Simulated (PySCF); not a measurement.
Solvent effects on NMR parameters

Geometry (Å), atoms numbered from 1 in this order:
```xyz
15

C    -2.0438   -0.6856    0.0044
C    -2.0531    0.7196   -0.0542
C    -0.8697    1.4512   -0.0637
C     0.3110    0.7199   -0.0123
O     1.5670    1.2256   -0.0115
C     2.4139    0.1671    0.0474
C     1.7543   -1.0190    0.0856
C     0.3534   -0.6855    0.0471
C    -0.8532   -1.4001    0.0555
H    -2.9945   -1.2234    0.0098
H    -3.0084    1.2478   -0.0929
H    -0.8582    2.5412   -0.1088
H     3.4727    0.4152    0.0555
H     2.2046   -2.0075    0.1346
H    -0.8564   -2.4913    0.1007
```

GIAO PBE0/pcSseg-1 in PySCF on one PBE0-D3(BJ)/def2-SVP conformer, non-relativistic, equivalent nuclei averaged. Solvents enter as an IEF-PCM continuum (acetonitrile with ε = 35.7, dimethylsulfoxide with ε = 46.8) around the gas-phase geometry. Shifts are referred to TMS computed in the same medium.

Gas phase, δ in ppm: C4 158.2, C6 149.6, C8 131.7, C2 129.2, C1 128.1, C9 126.4, C3 116.4, C7 111.9, H15 7.82, H12 7.63, H13 7.57, H11 7.44, H10 7.41, H14 6.91. Dipole moment 0.74 D.

(1) How does each δ change in the continuum?

(2) Which nuclei move most (in ppm), and what does the model miss?

Answers

(1) 
```tsv
atoms	environment	Δδ, acetonitrile	Δδ, dimethylsulfoxide
C4	ring-fusion aromatic carbon	+0.8	+0.9
C6	aromatic CH next to the ring oxygen	+3.0	+3.1
C8	ring-fusion aromatic carbon	+1.1	+1.1
C2	aromatic CH	+1.3	+1.3
C1	aromatic CH	+1.6	+1.6
C9	aromatic CH	+1.6	+1.6
C3	aromatic CH	+1.3	+1.3
C7	aromatic CH	+1.3	+1.3
H15	hydrogen on an aromatic CH	+0.26	+0.27
H12	hydrogen on an aromatic CH	+0.24	+0.24
H13	hydrogen on an aromatic CH next to the ring oxygen	+0.33	+0.33
H11	hydrogen on an aromatic CH	+0.22	+0.22
H10	hydrogen on an aromatic CH	+0.23	+0.24
H14	hydrogen on an aromatic CH	+0.32	+0.33
```

Changes are relative to the gas phase. The dipole moment becomes 0.97 D in acetonitrile, 0.97 D in dimethylsulfoxide.

(2) C6 (aromatic CH next to the ring oxygen, +3.1 ppm) in dimethylsulfoxide. A continuum only polarises the solute; specific hydrogen bonds, the anisotropy of aromatic solvents and changes of geometry or conformer are outside it.

Cost: 3 timed runs behind this (PBE0/pcSseg-1 NMR shielding; inputs of 15 atoms) took 24 to 26 s of wall time each, on one thread of Intel Xeon at 2.6 GHz (where recorded). Some hosts were shared with other jobs.
